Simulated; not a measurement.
Cl2+, 15 electrons, occupied as [Ne] 3s2 3p3. All-electron calculation, scalar-relativistic Kohn-Sham, LDA (Slater exchange, Perdew-Zunger correlation), spin-polarised, spherical densities, finite nucleus; open shells are filled with parallel spins first; Fermi nuclear charge, rms radius 3.3654 fm. Program: a radial shooting solver on a logarithmic mesh with Libxc functionals.

Local quantities along the radius. ELF = 1/(1 + alpha^2) is the electron localisation function; alpha = (tau - tau_W)/tau_unif compares the Pauli kinetic energy density with that of the uniform gas (summed over spins). tau is taken from the large components.

```
   r/bohr * ELF (the largest magnitude, 1, reaches the edge; | marks zero)
 0.003799 |                                                      *
 0.004318 |                                                      *
 0.004868 |                                                      *
 0.005533 |                                                      *
 0.006239 |                                                      *
  0.00709 |                                                      *
 0.007994 |                                                      *
 0.009086 |                                                      *
  0.01024 |                                                      *
  0.01164 |                                                      *
  0.01313 |                                                      *
  0.01492 |                                                      *
  0.01682 |                                                      *
  0.01912 |                                                      *
  0.02156 |                                                      *
   0.0245 |                                                      *
  0.02763 |                                                      *
   0.0314 |                                                      *
   0.0354 |                                                      *
  0.04024 |                                                      *
  0.04573 |                                                      *
  0.05156 |                                                     *
   0.0586 |                                                     *
  0.06607 |                                                    *
  0.07509 |                                                  *
  0.08467 |                                              *
  0.09623 |                                     *
   0.1085 |                           *
   0.1233 |                  *
    0.139 |             *
    0.158 |            *
   0.1782 |               *
   0.2025 |                     *
   0.2283 |                              *
   0.2595 |                                      *
   0.2926 |                                           *
   0.3325 |                                             *
   0.3749 |                                              *
   0.4261 |                                              *
   0.4805 |                                            *
   0.5461 |                                     *
   0.6206 |                      *
   0.6998 |          *
   0.7953 |     *
   0.8967 |        *
    1.019 |                    *
    1.149 |                                     *
    1.306 |                                              *
    1.473 |                                                *
    1.674 |                                                *
    1.887 |                                               *
    2.145 |                                            *
    2.418 |                                      *
    2.748 |                           *
    3.099 |               *
    3.522 |     *
    3.971 | *
    4.513 *
    5.089 *
    5.783 *
```

On this mesh the ELF has minima near r = 0.16, 0.80 bohr, which separate the shells, and maxima near 0.37 (0.86), 1.7 (0.90).

Self-consistent cycle (total energy in hartree, residual of the potential): 1: -457.783986, 4e+00; 2: -458.422462, 2e+00; 3: -458.750193, 1e-01; 4: -458.750978, 6e-02; 5: -458.751177, 6e-03; 6: -458.751184, 8e-04; 7: -458.751184, 1e-04; 8: -458.751184, 8e-06; 9: -458.751184, 5e-06; 10: -458.751184, 3e-08; 11: -458.751184, 5e-08; 12: -458.751184, 4e-09; 13: -458.751184, 2e-09.

The calculation behind this took 0.1 s (wall time) on one thread (processor not recorded).
